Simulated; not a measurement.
## H-ended zinc-blende III-V and SiC nanodots of 26 atoms: computed trends

8 gas-phase species were relaxed and their properties computed with PBE0-D3(BJ)/def2-SVP // PBE-D3(BJ)/def2-SVP. The level after // gave the geometry.

Orbital energies are measured against the vacuum level. The ionisation energy is E(N − 1) − E(N) at the parent's geometry. In the def2 sets, heavy atoms carry core potentials.

A: Ga13P13H30 nanodot (56 atoms, charge 0, multiplicity 1)
B: In13P13H30 nanodot (56 atoms, charge 0, multiplicity 1)
C: Al13As13H30 nanodot (56 atoms, charge 0, multiplicity 1)
D: B13P13H30 nanodot (56 atoms, charge 0, multiplicity 1)
E: Al13N13H30 nanodot (56 atoms, charge 0, multiplicity 1)
F: Ga13N13H30 nanodot (56 atoms, charge 0, multiplicity 1)
G: B13N13H30 nanodot (56 atoms, charge 0, multiplicity 1)
H: C13Si13H30 nanodot (56 atoms, charge 0, multiplicity 1)

```csv
species,HOMO (eV),LUMO (eV),HOMO–LUMO gap (eV),vertical ionisation energy (Delta-SCF) (eV),dipole moment (D)
A,-6.94,-1.36,5.58,–,9.72
B,-6.74,-1.80,4.93,7.63,8.88
C,-7.13,-1.77,5.36,–,10.05
D,-6.92,-0.85,6.07,8.01,9.18
E,-7.17,-0.64,6.54,8.38,11.71
F,-7.09,-0.57,6.52,–,11.01
G,-6.76,-0.20,6.56,8.17,11.78
H,-7.29,-0.31,6.98,8.40,2.14
```

The HOMO runs from -7.29 eV (H) to -6.74 eV (B), a spread of 0.55 eV. The LUMO runs from -1.80 eV (B) to -0.20 eV (G), a spread of 1.60 eV. The HOMO–LUMO gap runs from 4.93 eV (B) to 6.98 eV (H), a spread of 2.05 eV. The vertical ionisation energy (Delta-SCF) runs from 7.63 eV (B) to 8.40 eV (H), a spread of 0.77 eV. The dipole moment runs from 2.14 D (H) to 11.78 D (G), a spread of 9.64 D. The vertical ionisation energy (Delta-SCF) plus ε(HOMO) averages 1.14 eV, a measure of how far orbital energies of this functional are from removal energies.

PBE-D3(BJ)/def2-SVP minus the first level at the same geometries, species by species (eV):

```csv
species,HOMO–LUMO gap,vertical ionisation energy (Delta-SCF)
A,-1.70,–
B,-1.65,-0.56
C,-1.64,–
D,-1.83,-0.52
E,-2.09,-0.78
F,-2.09,–
G,-2.25,-0.76
H,-1.91,-0.64
```

The mean shift of the HOMO–LUMO gap is -1.89 eV. The mean shift of the vertical ionisation energy (Delta-SCF) is -0.65 eV. Orbital gaps move far more with the share of exact exchange than differences of total energies do.

Limits: lone species in the gas phase, one start for each with no search for lower structures at the DFT level, no frequency check at the DFT level, no zero-point, thermal or spin–orbit terms unless named. Members left out of the table because their bonds changed, their electronic state was unstable or doubtful, or their runs didn't finish: 4.

Codes: unnamed code.
